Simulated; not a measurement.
Reaction (redistribution): `[CH3][AlH][SnH2][SiH3]` + `BO[SiH2]C` → `[BH2][SnH2][SiH3]` + `[CH3][AlH][O][SiH2]C`

Calculated with an electronic-structure code (gas phase, PBE0-D4/def2-TZVP geometries, no zero-point term in ΔE). CCSD(T)/CBS is the MP2 limit (def2-TZVPP, def2-QZVPP) plus CCSD(T) − MP2 in def2-TZVPP, frozen cores. Functionals use def2-TZVPP. B3LYP here is the variant with VWN-RPA as its local correlation; programs differ in this. Elements past krypton have def2 core potentials. For Sn outer-core shells are correlated without core-valence functions, which leaves a few kJ/mol of doubt a bond. Each species was taken in one conformer, which may not be the lowest.

```tsv
level	ΔE (kJ/mol)	difference from CCSD(T)/CBS
PBE-D4	44.8	13.3
r2SCAN-D4	33.6	2.1
PBE0-D4	41.9	10.4
B3LYP-D4	34.2	2.7
ωB97X-V	32.2	0.7
ωB97M-V	33.5	2.0
B2PLYP	32.1	0.6
PBE	45.3	13.8
r2SCAN	33.8	2.3
PBE0	42.3	10.8
B3LYP	35.0	3.5
HF/def2-TZVPP	26.2	-5.3
MP2/def2-TZVPP	29.1	-2.4
SCS-MP2/def2-TZVPP	26.9	-4.6
CCSD/def2-TZVPP	27.7	-3.8
CCSD(T)/def2-TZVPP	29.7	-1.8
HF/def2-QZVPP	24.8	-6.7
MP2/def2-QZVPP	29.6	-1.9
SCS-MP2/def2-QZVPP	27.4	-4.1
HF/CBS(def2)	24.7	-6.8
MP2/CBS(def2)	30.8	-0.7
CCSD/CBS(def2)	29.4	-2.1
CCSD(T)/CBS	31.5	0
```

Largest T1 diagnostic among the species: 0.014.

From PBE to PBE0 (25 % exact exchange), in def2-TZVPP and without D4, ΔE moves by −3.0 kJ/mol.

CCSD(T)/CBS has its own doubt, a few kJ/mol and more with outer-core shells, so smaller differences from it don't rank the levels.

Wall times of runs on species here (10 to 14 atoms): PBE-D4/def2-TZVPP single point (4 runs), 1.3 to 3.4 s each; B3LYP-D4/def2-TZVPP single point (4 runs), 2.1 to 8 s each; MP2/def2-QZVPP single point (4 runs), 8.5 to 43 s each; CCSD(T)/def2-TZVPP single point (4 runs), 98 s to 5.9 min each. They ran on 2 to 4 threads of various AMD EPYC and Arm Neoverse processors. The hosts were shared with other jobs. The program was a development build.
